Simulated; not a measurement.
Reactions of C$_{2}$H$_{6}$ClFSi, SMILES `FC(Cl)C[SiH3]`.

Calculated with an electronic-structure code (gas phase, PBE0-D4/def2-TZVP geometries, no zero-point term in ΔE). CCSD(T)/CBS is the MP2 limit (def2-TZVPP, def2-QZVPP) plus CCSD(T) − MP2 in def2-TZVPP, frozen cores. This one scheme is used for every species, atoms too. Functionals use def2-TZVPP. Open shells (•) are unrestricted, without spin–orbit coupling. Spin–orbit coupling would lower the free atoms: a little for C, Cl, F, Si. One conformer a species, not always the lowest.

| reaction | ωB97X-V (kJ/mol) | ωB97M-V (kJ/mol) |
| --- | --- | --- |
| `FC(Cl)C[SiH3]` → `C[SiH](Cl)CF` | -167 | -172 |
| `FC(Cl)C[SiH3]` + H–F → `FCC(F)Cl` + SiH₄ | 71 | 77 |
| `FC(Cl)C[SiH3]` + H₂ → `CC(F)Cl` + SiH₄ | -34 | -31 |
| `FC(Cl)C[SiH3]` → 2 C• + Cl• + F• + 6 H• + Si• | 3828 | 3823 |
| `FC(Cl)C[SiH3]` + `O[SiH2][NH][AlH2]` → `[AlH2][NH][SiH2]O[SiH3]` + `CC(F)Cl` | -115 | -113 |
| `FC(Cl)C[SiH3]` + HCl → `FC(Cl)Cl` + `C[SiH3]` | 38 | 37 |
| `FC(Cl)C[SiH3]` + `OC(O)=S` → `OC(=S)OC[SiH3]` + `FCCl` | 75 | 79 |
| `FC(Cl)C[SiH3]` → `FC([SiH3])CCl` | 33 | 34 |
| `FC(Cl)C[SiH3]` → `C[SiH2]C(F)Cl` | -12 | -15 |
| `FC(Cl)C[SiH3]` + `[OH][Al]([SH])[Cl]` → `[SiH3][O][Al]([SH])[Cl]` + `CC(F)Cl` | -117 | -115 |

(1) Give the CCSD(T)/CBS values in the same order. (Estimate.)

Largest T1 diagnostic: 0.016, for `OC(O)=S`.

## Answers

(1) The program gave: -171, 89, -31, 3810, -116, 42, 78, 33, -13, -118 kJ/mol.

Wall-clock times of runs on species here (2 to 13 atoms): CCSD(T)/def2-QZVPP single point (5 runs), 0.15 to 20 s each; PBE0-D4/def2-TZVP vibrational analysis (14 runs), 0.15 s to 2.3 min each. They ran on 2 to 4 threads of various AMD EPYC, Arm Neoverse and Intel Xeon processors (where recorded). Some hosts were shared, and the program was a development build.
